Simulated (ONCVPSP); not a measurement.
# PBE ONCV dataset for La (Z = 57), scalar-relativistic all-electron reference.

ONCVPSP 4.0.1 was run on this input:

```
# ATOM AND REFERENCE CONFIGURATION
# atsym  z   nc   nv     iexc    psfile
  La 57.00    9    5        4      upf
#
#   n    l    f
    1    0    2.00
    2    0    2.00
    2    1    6.00
    3    0    2.00
    3    1    6.00
    3    2   10.00
    4    0    2.00
    4    1    6.00
    4    2   10.00
    5    0    2.00
    5    1    6.00
    5    2    1.00
    6    0    1.00
    6    1    1.00
#
# PSEUDOPOTENTIAL AND OPTIMIZATION
# lmax
    3
#
#   l,   rc,      ep,       ncon, nbas, qcut
    0    3.00    0.00    5    8    3.50
    1    2.80    0.00    4    7    4.20
    2    3.50    0.00    4    8    5.00
    3    3.10    0.03    4    8    4.00
#
# LOCAL POTENTIAL
# lloc, lpopt,  rc(5),   dvloc0
    4    5    2.60    0.00
#
# VANDERBILT-KLEINMAN-BYLANDER PROJECTORs
# l, nproj, debl
    0    2    0.50
    1    3    3.60
    2    2    2.90
    3    3    2.80
#
# MODEL CORE CHARGE
# icmod, fcfact, rcfact
    0    0.00    0.00
#
# LOG DERIVATIVE ANALYSIS
# epsh1, epsh2, depsh
   -3.00    5.00    0.02
#
# OUTPUT GRID
# rlmax, drl
    6.00    0.01
#
# TEST CONFIGURATIONS
# ncnf
    4
# nvcnf
#   n    l    f
    5
    5    0    2.00
    5    1    6.00
    5    2    1.00
    6    0    2.00
    6    1    0.00
#
    5
    5    0    2.00
    5    1    6.00
    5    2    1.00
    6    0    1.00
    6    1    0.00
#
    5
    5    0    2.00
    5    1    6.00
    5    2    1.00
    6    0    0.00
    6    1    0.00
#
    5
    5    0    2.00
    5    1    6.00
    5    2    0.00
    6    0    2.00
    6    1    0.00
#
```

Command:

```bash
oncvpsp.x < La.dat > La.out
```

The program printed (shortened: citation, most of the input echo, consistency checks and plot data are left out):

```
ONCVPSP  (Optimized Norm-Conservinng Vanderbilt PSeudopotential)
scalar-relativistic version 4.0.1

#   n    l    f        energy (Ha)
    1    0    2.00    -1.4241726E+03
    2    0    2.00    -2.2674793E+02
    2    1    6.00    -2.0322114E+02
    3    0    2.00    -4.8531313E+01
    3    1    6.00    -4.1019727E+01
    3    2   10.00    -3.0231144E+01
    4    0    2.00    -9.8334384E+00
    4    1    6.00    -7.3910144E+00
    4    2   10.00    -3.8574825E+00
    5    0    2.00    -1.4712036E+00
    5    1    6.00    -8.6329320E-01
    5    2    1.00    -1.4554388E-01
    6    0    1.00    -1.5736533E-01
    6    1    1.00    -6.8206406E-02

Reference configufation results
  iterations    26
  all-electron total energy (Ha)   -8.49319792D+03

Begin loop to  construct optimized pseudo wave functions
and semi-local pseudopoentials for all angular momenta

Calculating optimized projector #   1

 for l=   0

    Fraction of norm inside rc  0.989228
    Optimizing pswf for qcut=   3.50 a_B^-1,  ecut=   6.13 Ha
    Residual kinetic energy error=  1.77D-04 Ha

    Energy error per electron        Cutoff
         Ha          eV             Ha
         0.01000     0.27211        1.96
         0.00100     0.02721        4.48
         0.00010     0.00272        9.13
         0.00001     0.00027       18.21

Calculating optimized projector #   2

 for l=   0

    Fraction of norm inside rc  0.164542
    Optimizing pswf for qcut=   3.50 a_B^-1,  ecut=   6.13 Ha
    Residual kinetic energy error=  2.80D-04 Ha

    Energy error per electron        Cutoff
         Ha          eV             Ha
         0.01000     0.27211        1.74
         0.00100     0.02721        4.72
         0.00010     0.00272       10.04
         0.00001     0.00027       21.52

   Wellstate for l =  1  n =  9
     eigenvalue =   3.5318
     asymptotic potential =   4.0318
     half-point radius =  4.9997

Calculating optimized projector #   1

 for l=   1

    Fraction of norm inside rc  0.932688
    Optimizing pswf for qcut=   4.19 a_B^-1,  ecut=   8.79 Ha
    Residual kinetic energy error=  1.40D-06 Ha

    Energy error per electron        Cutoff
         Ha          eV             Ha
         0.01000     0.27211        3.78
         0.00100     0.02721        4.99
         0.00010     0.00272        6.03
         0.00001     0.00027        7.06

Calculating optimized projector #   2

 for l=   1

    Fraction of norm inside rc  0.041853
    Optimizing pswf for qcut=   4.19 a_B^-1,  ecut=   8.79 Ha
    Residual kinetic energy error=  4.05D-06 Ha

    Energy error per electron        Cutoff
         Ha          eV             Ha
         0.01000     0.27211        2.59
         0.00100     0.02721        3.92
         0.00010     0.00272        5.10
         0.00001     0.00027        6.49

Calculating optimized projector #   3

 for l=   1

    Fraction of norm inside rc  0.127588
    Optimizing pswf for qcut=   4.19 a_B^-1,  ecut=   8.79 Ha
    Residual kinetic energy error=  2.42D-03 Ha

    Energy error per electron        Cutoff
         Ha          eV             Ha
         0.01000     0.27211        6.16
         0.00100     0.02721        9.93
         0.00010     0.00272       28.27
         0.00001     0.00027       33.23

   Wellstate for l =  2  n =  9
     eigenvalue =   2.7545
     asymptotic potential =   3.2545
     half-point radius =  6.1455

Calculating optimized projector #   1

 for l=   2

    Fraction of norm inside rc  0.738290
    Optimizing pswf for qcut=   5.00 a_B^-1,  ecut=  12.50 Ha
    Residual kinetic energy error=  3.79D-09 Ha

    Energy error per electron        Cutoff
         Ha          eV             Ha
         0.01000     0.27211        4.29
         0.00100     0.02721        6.05
         0.00010     0.00272        7.57
         0.00001     0.00027        8.89

Calculating optimized projector #   2

 for l=   2

    Fraction of norm inside rc  0.174465
    Optimizing pswf for qcut=   5.00 a_B^-1,  ecut=  12.50 Ha
    Residual kinetic energy error=  6.96D-07 Ha

    Energy error per electron        Cutoff
         Ha          eV             Ha
         0.01000     0.27211        6.45
         0.00100     0.02721        8.41
         0.00010     0.00272        9.56
         0.00001     0.00027       10.85

WARNING wellstate: localized bound state found for n= 4 l= 3
WARNING this state with energy -0.20017682
WARNING will be used for the first projector

   Wellstate for l =  3  n =  8
     eigenvalue =   2.5998
     asymptotic potential =   3.0998
     half-point radius =  5.7819

   Wellstate for l =  3  n = 10
     eigenvalue =   5.3998
     asymptotic potential =   5.8998
     half-point radius =  5.5128

Calculating optimized projector #   1

 for l=   3

    Fraction of norm inside rc  0.980985
    Optimizing pswf for qcut=   4.00 a_B^-1,  ecut=   8.01 Ha
    Residual kinetic energy error=  1.83D-02 Ha

    Energy error per electron        Cutoff
         Ha          eV             Ha
         0.01000     0.27211       10.50
         0.00100     0.02721       26.59
         0.00010     0.00272       33.31
         0.00001     0.00027       50.81

Calculating optimized projector #   2

 for l=   3

    Fraction of norm inside rc  0.201023
    Optimizing pswf for qcut=   4.00 a_B^-1,  ecut=   8.01 Ha
    Residual kinetic energy error=  2.59D-01 Ha

    Energy error per electron        Cutoff
         Ha          eV             Ha
         0.01000     0.27211       34.04
         0.00100     0.02721       39.95
         0.00010     0.00272       57.43
         0.00001     0.00027       92.52

Calculating optimized projector #   3

 for l=   3

    Fraction of norm inside rc  0.146582
    Optimizing pswf for qcut=   4.00 a_B^-1,  ecut=   8.01 Ha
    Residual kinetic energy error=  9.55D-01 Ha

    Energy error per electron        Cutoff
         Ha          eV             Ha
         0.01000     0.27211       43.99
         0.00100     0.02721       52.66
         0.00010     0.00272       74.81

Construct Vanderbilt / Kleinmman-Bylander projectors

B matrix Hermiticity error, ll=   0
   1   2    8.7694E-05

  Orthonormal projector coefficients  1.9477E+01  8.5118E-01

B matrix Hermiticity error, ll=   1
   1   2    3.3006E-05
   1   3   -2.7696E-04
   2   3    7.6427E-05

  Orthonormal projector coefficients  2.3494E+00  4.3009E-01 -3.9238E-02

B matrix Hermiticity error, ll=   2
   1   2   -9.2077E-05

  Orthonormal projector coefficients  7.4535E-01  7.7426E-02

B matrix Hermiticity error, ll=   3
   1   2   -2.2587E-04
   1   3   -3.7971E-04
   2   3   -1.1819E-04

  Orthonormal projector coefficients  3.0022E+01 -8.2493E+00 -2.0545E+00

Pseudoatom total energy  -31.911893

Diagnostic tests using Vanderbilt-Kleinman-Bylander pseudopotentials
  1 or more projectors used as specified by nproj input data

   l    rcore       rmatch      e in        delta e   norm test  slope test

   0   3.0157273   3.1072913  -1.4712036   0.0000015   0.9998315   0.9998209
   0   3.0157273   3.1072913  -0.1573653   0.0000004   1.0000430   1.0000356

   1   2.8068312   2.8920527  -0.8632932  -0.0000001   1.0000803   1.0000805
   1   2.8068312   2.8920527  -0.0682064   0.0000007   1.0000172   1.0000149
   1   2.8068312   2.8920527   3.5317936   0.0000353   1.0002369   1.0002369

   2   3.5022051   3.6085397  -0.1455439  -0.0000000   1.0000071   1.0000102
   2   3.5022051   3.6085397   2.7544561   0.0000275   1.0001415   1.0001415

   3   3.1072913   3.2016354  -0.2001768  -0.0000004   0.9993821   0.9993845
   3   3.1072913   3.2016354   2.5998232   0.0000283   1.0000876   1.0000876
run_diag: lschvkbbe ERROR   3   7   3  60  5.39982318E+00  5.87603548E+00
   3   3.1072913   3.2016354   5.3998232   0.4762123   5.5732931   0.3770471

 Testing for bound ghosts
   n   l    E NL Schr. Eq   E Basis Diag.   E Cutoff

   1   0       -1.471202       -1.471202     29.25
   2   0       -0.157365       -0.153353     29.25

   2   1       -0.863293       -0.863293     38.65
   3   1       -0.068206       -0.041387     38.65

   3   2       -0.145544       -0.145397     28.11

       3                       -0.200153     51.29  WARNING - GHOST(-)

 Testing for highly-localized positive-energy ghosts
       l    <radius>/rc     E Basis Diag.   E Cutoff

       0        0.897443        6.112458     29.25  WARNING - GHOST(+)

       0        0.802491       14.131108     29.25  WARNING - GHOST(+)

       0        0.395099       26.529602     29.25  WARNING - GHOST(+)

       3        0.455473       14.898340     51.29  WARNING - GHOST(+)

       3        0.437117       23.672338     51.29  WARNING - GHOST(+)

       3        0.750028       53.800426     51.29  WARNING - GHOST(+)

Test configuration 0

   n   l     f        eae           eps        diff
   1   0  2.0000-1424.17257279
   2   0  2.0000 -226.74792513
   2   1  6.0000 -203.22114121
   3   0  2.0000  -48.53131267
   3   1  6.0000  -41.01972698
   3   2 10.0000  -30.23114450
   4   0  2.0000   -9.83343839
   4   1  6.0000   -7.39101440
   4   2 10.0000   -3.85748254
   5   0  2.0000   -1.47120358   -1.47120205    1.53D-06
   5   1  6.0000   -0.86329320   -0.86329332   -1.19D-07
   5   2  1.0000   -0.14554388   -0.14554390   -1.65D-08
   6   0  1.0000   -0.15736533   -0.15736492    4.10D-07
   6   1  1.0000   -0.06820641   -0.06820575    6.53D-07

    Total energies and differences
      AE_ref= -8.49319792D+03  AE_tst= -8.49319792D+03  dif=  0.00D+00
      PS_ref= -3.19118932D+01  PS_tst= -3.19118932D+01  dif=  3.52D-13
      PSP excitation error= -3.52D-13

Test configuration 1

   n   l     f        eae           eps        diff
   1   0  2.0000-1424.13117956
   2   0  2.0000 -226.70673945
   2   1  6.0000 -203.17998646
   3   0  2.0000  -48.48997445
   3   1  6.0000  -40.97839441
   3   2 10.0000  -30.18982646
   4   0  2.0000   -9.79216496
   4   1  6.0000   -7.34978495
   4   2 10.0000   -3.81635258
   5   0  2.0000   -1.43043826   -1.42984976    5.89D-04
   5   1  6.0000   -0.82320022   -0.82307916    1.21D-04
   5   2  1.0000   -0.11356961   -0.11368556   -1.16D-04
   6   0  2.0000   -0.13522399   -0.13517502    4.90D-05

    Total energies and differences
      AE_ref= -8.49319792D+03  AE_tst= -8.49328529D+03  dif= -8.74D-02
      PS_ref= -3.19118932D+01  PS_tst= -3.19992508D+01  dif= -8.74D-02
      PSP excitation error= -1.49D-05

Test configuration 2

   n   l     f        eae           eps        diff
   1   0  2.0000-1424.34753378
   2   0  2.0000 -226.92230502
   2   1  6.0000 -203.39558312
   3   0  2.0000  -48.70554481
   3   1  6.0000  -41.19396476
   3   2 10.0000  -30.40536611
   4   0  2.0000  -10.00745267
   4   1  6.0000   -7.56500342
   4   2 10.0000   -4.03138876
   5   0  2.0000   -1.64426872   -1.64460277   -3.34D-04
   5   1  6.0000   -1.03637706   -1.03649556   -1.18D-04
   5   2  1.0000   -0.31269927   -0.31269381    5.46D-06
   6   0  1.0000   -0.30662357   -0.30665307   -2.95D-05

    Total energies and differences
      AE_ref= -8.49319792D+03  AE_tst= -8.49306604D+03  dif=  1.32D-01
      PS_ref= -3.19118932D+01  PS_tst= -3.17799825D+01  dif=  1.32D-01
      PSP excitation error= -3.43D-05

Test configuration 3

   n   l     f        eae           eps        diff
   1   0  2.0000-1424.60227329
   2   0  2.0000 -227.17598930
   2   1  6.0000 -203.64930187
   3   0  2.0000  -48.95911438
   3   1  6.0000  -41.44753351
   3   2 10.0000  -30.65891751
   4   0  2.0000  -10.26030449
   4   1  6.0000   -7.81771601
   4   2 10.0000   -4.28376684
   5   0  2.0000   -1.89340706   -1.89491668   -1.51D-03
   5   1  6.0000   -1.28320432   -1.28355180   -3.47D-04
   5   2  1.0000   -0.54013122   -0.53983029    3.01D-04

    Total energies and differences
      AE_ref= -8.49319792D+03  AE_tst= -8.49266590D+03  dif=  5.32D-01
      PS_ref= -3.19118932D+01  PS_tst= -3.13796999D+01  dif=  5.32D-01
      PSP excitation error= -1.76D-04

Test configuration 4

   n   l     f        eae           eps        diff
   1   0  2.0000-1424.43289456
   2   0  2.0000 -227.01210886
   2   1  6.0000 -203.48516292
   3   0  2.0000  -48.79410556
   3   1  6.0000  -41.28252062
   3   2 10.0000  -30.49432200
   4   0  2.0000  -10.09432901
   4   1  6.0000   -7.65182574
   4   2 10.0000   -4.11831686
   5   0  2.0000   -1.72454933   -1.72250122    2.05D-03
   5   1  6.0000   -1.10992552   -1.10980318    1.22D-04
   6   0  2.0000   -0.34010961   -0.33991930    1.90D-04

    Total energies and differences
      AE_ref= -8.49319792D+03  AE_tst= -8.49305064D+03  dif=  1.47D-01
      PS_ref= -3.19118932D+01  PS_tst= -3.17642870D+01  dif=  1.48D-01
      PSP excitation error= -3.33D-04
```

The run took about 5.9 s on one core of a shared server CPU.
